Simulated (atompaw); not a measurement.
## Logarithmic derivatives: carbon (C), PAW (atompaw)

- Element: C
- Generator: atompaw 4.2.0.5
- Type: PAW
- Functional: PBE
- Relativity: scalar-relativistic
- Frozen core: [He]
- Valence charge: 4
- Reference configuration: 2s2 2p2
- Partial waves: 2s (bound): rc 1.00 bohr; 2s channel at 2.85 Ry: rc 2.35 bohr; 2p (bound): rc 2.30 bohr; 2p channel at 0.85 Ry: rc 2.30 bohr; 3d channel at 0.5 Ry: rc 2.35 bohr
- Local potential: ultrasoft scheme with l = 3 at 1 Ry, radius 2.05 bohr
- Core correction: smooth core density matched at 2.35 bohr
- Augmentation charge: sinc compensation charge, radius 2.20 bohr; PAW radius 2.35 bohr; waves and projectors: custom polynom2 7 10 vanderbiltortho

The phase is arctan(r·u′/u) with u = r·R(r), unwrapped; energies in Ry, scanned from -3 to 5 Ry. A pole is an energy at which the radial function vanishes at the test radius. The pseudo phase is shifted by a multiple of π to meet the all-electron one at the reference energy, and phase errors are pseudo minus all-electron; the curves can meet again beyond the range given. Levels narrower than the energy grid can be missing from the lists of poles.

```json
{"channel": "s", "radius (bohr)": "2.35", "reference energy (Ry)": "-1.01", "poles, all-electron": "-0.47", "poles, pseudo": "-0.49, 4.75", "unbroken range about the reference energy with phases within 0.05 rad": "below 4.0", "phase error 1 Ry above the reference energy (rad)": "-0.013"}
{"channel": "p", "radius (bohr)": "2.35", "reference energy (Ry)": "-0.39", "poles, all-electron": "0.19", "poles, pseudo": "0.19", "unbroken range about the reference energy with phases within 0.05 rad": "below 2.4", "phase error 1 Ry above the reference energy (rad)": "+0.000"}
{"channel": "d", "radius (bohr)": "2.35", "reference energy (Ry)": "0.50", "poles, all-electron": "3.81", "poles, pseudo": "2.14", "unbroken range about the reference energy with phases within 0.05 rad": "below 1.3", "phase error 1 Ry above the reference energy (rad)": "+0.099"}
```

Phases in the p channel:

```
E (Ry)  all-electron  pseudo
 -3.00         1.308   1.309
 -2.52         1.278   1.279
 -2.04         1.233   1.234
 -1.56         1.154   1.156
 -1.08         0.970   0.971
 -0.60         0.064   0.064
 -0.12        -1.354  -1.354
  0.36        -1.638  -1.638
  0.84        -1.775  -1.775
  1.32        -1.906  -1.905
  1.80        -2.106  -2.101
  2.28        -2.562  -2.526
  2.76        -3.535  -3.431
  3.24        -4.170  -4.096
  3.72        -4.414  -4.363
  4.20        -4.534  -4.491
  4.68        -4.606  -4.566
```

Time and hardware: the atompaw run behind this needed 1.2 s on one thread (processor not recorded).
